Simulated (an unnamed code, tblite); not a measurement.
Removing and adding an electron: Al(CO)F3 (AlCOF₃). The state is a singlet with charge 0. Geometry: r2SCAN-D4/def2-SVP. The unnamed code, gas phase; energy differences of separate SCF runs; the oxidised species was run as a doublet alone; the reduced species was run as a doublet alone.

```xyz
6

Al    0.100    0.092    0.803
C    -0.166   -0.151   -1.334
O    -0.305   -0.281   -2.442
F    -0.998    1.320    0.997
F     1.715    0.468    0.753
F    -0.346   -1.449    1.223
```

The xTB rows come from tblite. HOMO above LUMO, or a gap near zero within one spin, warns that the state may not be the lowest or that an electron is smeared out.

| level | −HOMO (eV) | vertical IE (eV) | −LUMO (eV) | vertical EA (eV) | HOMO–LUMO gap (eV) | IE − EA (eV) | remarks |
| --- | --- | --- | --- | --- | --- | --- | --- |
| PBE-D4/def2-TZVPD | 9.08 | – | 4.17 | 0.43 | 4.91 | – | HOMO above zero (-1 doublet), gap within one spin near zero (-1 doublet) |
| r2SCAN-D4/def2-TZVP | 9.49 | 13.03 | 3.93 | – | 5.55 | – | – |
| PBE0-D4/def2-TZVP | 11.06 | 13.54 | 2.98 | – | 8.08 | – | – |
| PBE0-D4/def2-TZVPD | 11.13 | – | 3.02 | 0.44 | 8.11 | – | HOMO above zero (-1 doublet) |

Question: Estimate the rows for GFN1-xTB, GFN2-xTB, PBE-D4/def2-TZVP, r2SCAN-D4/def2-TZVPD.

Answer: 
```tsv
level	−HOMO (eV)	vertical IE (eV)	−LUMO (eV)	vertical EA (eV)	HOMO–LUMO gap (eV)	IE − EA (eV)	remarks
GFN1-xTB	14.09	17.87	10.31	5.85	3.78	12.02	–
GFN2-xTB	13.42	17.17	10.52	5.69	2.90	11.48	–
PBE-D4/def2-TZVP	8.98	12.69	4.11	–	4.87	–	–
r2SCAN-D4/def2-TZVPD	9.55	–	3.97	0.41	5.58	–	HOMO above zero (-1 doublet)
```

   A HOMO above zero means that the electron is unbound at that level or that self-interaction error raises the level; the energy of removing that electron tells which. Raw xTB energy differences between charge states are shifted by several eV; the methods need an empirical correction for them.

Cost (inputs of 6 atoms), on Intel Xeon at 2.6 GHz: PBE0-D4/def2-TZVP single point in the unnamed code (2 runs), 1.4 to 6.5 s each on 4 threads; PBE-D4/def2-TZVPD single point in the unnamed code (2 runs), 1.6 to 10 s each on 4 threads; r2SCAN-D4/def2-TZVPD single point in the unnamed code (2 runs), 2.7 to 52 s each on 4 threads. The hosts were shared, so the times are rough. The unnamed code was a development build.
